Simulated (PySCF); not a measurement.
Two species compared at the same levels of theory.

First species: C5H8F3PSi.
Z-matrix (Å and degrees, GFN2-xTB geometry), rows numbered from 1:
```
C 
C   1  1.5002
Si  2  1.9105  1  116.29
C   2  1.2949  1  123.77  3   176.74
P   4  1.6426  2  172.77  1   139.51
C   5  1.9099  4   98.53  2   131.41
C   6  1.5030  5  111.02  4   -62.57
F   7  1.3428  6  113.30  5    75.36
F   7  1.3428  6  112.74  5   -45.42
F   7  1.3487  6  112.33  5  -165.01
H   1  1.0888  2  109.76  3    57.58
H   1  1.0892  2  109.62  3   -60.88
H   1  1.0881  2  111.34  3   178.43
H   3  1.4672  2  105.93  1   -56.05
H   3  1.4634  2  106.86  1    61.45
H   3  1.4573  2  109.53  1  -176.30
H   6  1.0922  5  108.49  4   178.89
H   6  1.0908  5  111.32  4    58.83
```

Second species: C7H8FOP.
SMILES: `C[P@@H](=O)c1ccc(F)cc1`

Levels: PBE0/pcSseg-1 for dipole moment, HOMO energy, LUMO energy and HOMO–LUMO gap; GFN2-xTB for rotational constant A and rotational constant C. Geometries: GFN2-xTB. All species are isolated and taken at one optimised geometry, non-relativistic unless stated; the electronic structure was computed with PySCF and density fitting.

Dipoles, sizes and rotational constants follow the conformer. The torsions of the flexible species, by atom-mapped SMILES:
- `[CH3:1][C:2]([SiH3:3])=[C:4]=[P:5][CH2:6][C:7]([F:8])([F:9])[F:10]`: C4–P5–C6–C7 -63°, P5–C6–C7–F8 75°
- `[CH3:1][P@@H:2](=[O:3])[c:4]1[cH:5][cH:6][c:7]([F:8])[cH:9][cH:10]1`: C1–P2–C4–C5 -116°

Q: Which of the two has the higher LUMO energy, and by how much?

A: The second: -1.03 eV against -1.53 eV, a difference of 0.50 eV.

Q: Which of the two has the higher rotational constant C, and by how much?

A: The second: 0.538 GHz against 0.527 GHz, a difference of 0.011 GHz.

Q: Which of the two has the higher rotational constant A, and by how much?

A: The second: 3.082 GHz against 1.387 GHz, a difference of 1.695 GHz.

Q: Which of the two has the higher HOMO energy, and by how much?

A: The first: -7.13 eV against -7.66 eV, a difference of 0.53 eV.

Q: Which of the two has the higher dipole moment, and by how much?

A: The second: 3.51 D against 2.16 D, a difference of 1.35 D.

Q: Which of the two has the higher HOMO–LUMO gap, and by how much?

A: The second: 6.63 eV against 5.60 eV, a difference of 1.03 eV.

On the first: The dipole matches unit charges of opposite sign 0.45 Å apart (1 e·Å = 4.8032 D). A dipole of 2.16 D is allowed in C1, and pure rotational transitions are dipole-allowed.

On the second: The dipole equals about 11.7 × 10⁻³⁰ C·m (1 D = 3.33564 × 10⁻³⁰ C·m).

Time and hardware: of two timed runs behind this (PBE0/pcSseg-1 NMR shielding; inputs of 18 atoms), the shorter needed 46 s of wall time and the longer 1.9 min, on one thread of Arm Neoverse V1 (where recorded). Some hosts were shared with other jobs, which can slow a run.
